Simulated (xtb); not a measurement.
Intended: C2H2F, charge -1, singlet, geometry from GFN2-xTB, atoms displaced at random by about 0.06 Å a coordinate, GFN2-xTB run with xtb.

xtb was given this input:
```
$ xtb mol.xyz --gfn 2 --chrg -1 --uhf 0 --opt --alpb acetonne --json

# file mol.xyz
5

C      0.14146996     0.36942559    -0.03340813
C      1.30499991    -0.27013608     0.04318834
F     -0.99335445    -0.29625838     0.03452118
H     -0.16430497     1.55850306    -0.05761096
H      2.11148868     0.54464147    -0.02950448
```

Output, abridged:

```
   ID    Z sym.   atoms
    1    6 C      1, 2
    2    9 F      3
    3    1 H      4, 5

           -------------------------------------------------
          |                Calculation Setup                |
           -------------------------------------------------

########################################################################
[ERROR] Program stopped due to fatal error
-2- Could not setup defaults
-1- solv_model_loadInternalParam: solvent: 'acetonne' is not parametrized
########################################################################
```

Problem. Diagnose this run.

Solution. The solvent name is misspelt. The program stops before any SCF cycle: `-1- solv_model_loadInternalParam: solvent: 'acetonne' is not parametrized`. Mend: a solvent from the ALPB list, or none as in the mended run.
```diff
-$ xtb mol.xyz --gfn 2 --chrg -1 --uhf 0 --opt --alpb acetonne --json
+$ xtb mol.xyz --gfn 2 --chrg -1 --uhf 0 --opt --json
```
The mended run converges to -10.10007 Eh.
